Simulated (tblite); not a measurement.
Parent: `[CH3:1][S:2][c:3]1[cH:4][cH:5][n:6][n:7][n:8]1` with C1–S2–C3–C4 180°, C4H5N3S.

The geometries are computed with GFN2-xTB (gas phase). One conformer each, not checked by frequencies here.

| coordinate of the parent | value |
| --- | --- |
| C1–S2 | 1.813 Å |
| S2–C3 | 1.738 Å |
| C3–C4 | 1.402 Å |
| C4–C5 | 1.380 Å |
| C5–N6 | 1.334 Å |
| N6–N7 | 1.283 Å |
| N7–N8 | 1.289 Å |
| C3–N8 | 1.334 Å |
| C1–S2–C3 | 100.3° |
| S2–C3–C4 | 121.3° |
| S2–C3–N8 | 118.2° |
| C4–C3–N8 | 120.5° |
| C3–C4–C5 | 114.7° |
| C4–C5–N6 | 121.4° |
| C5–N6–N7 | 120.1° |
| N6–N7–N8 | 123.1° |
| C3–N8–N7 | 120.3° |

Task: How does the shared frame change in `[F:1][C:2]([F:3])([F:4])[c:5]1[cH:6][cH:7][n:8][n:9][n:10]1`, C4H2F3N3? Atoms pair as C3 = C5, C4 = C6, C5 = C7, N6 = N8, N7 = N9, N8 = N10 (parent first).

Result: 
| parent | relative | value in the relative | change |
| --- | --- | --- | --- |
| C3–C4 | C5–C6 | 1.390 Å | -0.012 |
| C4–C5 | C6–C7 | 1.392 Å | +0.012 |
| C5–N6 | C7–N8 | 1.325 Å | -0.009 |
| N6–N7 | N8–N9 | 1.287 Å | +0.004 |
| N7–N8 | N9–N10 | 1.287 Å | -0.002 |
| C3–N8 | C5–N10 | 1.327 Å | -0.007 |
| C4–C3–N8 | C6–C5–N10 | 121.7° | +1.2 |
| C3–C4–C5 | C5–C6–C7 | 113.9° | -0.8 |
| C4–C5–N6 | C6–C7–N8 | 121.1° | -0.3 |
| C5–N6–N7 | C7–N8–N9 | 120.8° | +0.7 |
| N6–N7–N8 | N8–N9–N10 | 122.5° | -0.6 |
| C3–N8–N7 | C5–N10–N9 | 120.0° | -0.3 |

Of the parent's bonds, C3–C4 and C4–C5 change most and about equally (-0.012 to +0.012 Å). Bonds of the relative outside the shared frame: F1–C2 1.342, C2–F3 1.344, C2–F4 1.328, C2–C5 1.515 Å. Point group Cs → C1.

Timing: one of the runs behind this, the GFN2-xTB geometry optimisation (13 atoms in its input), needed 0.24 s on one thread of Intel Xeon Platinum 8488C, with a peak memory of 0.18 GiB. The host was shared with other jobs.
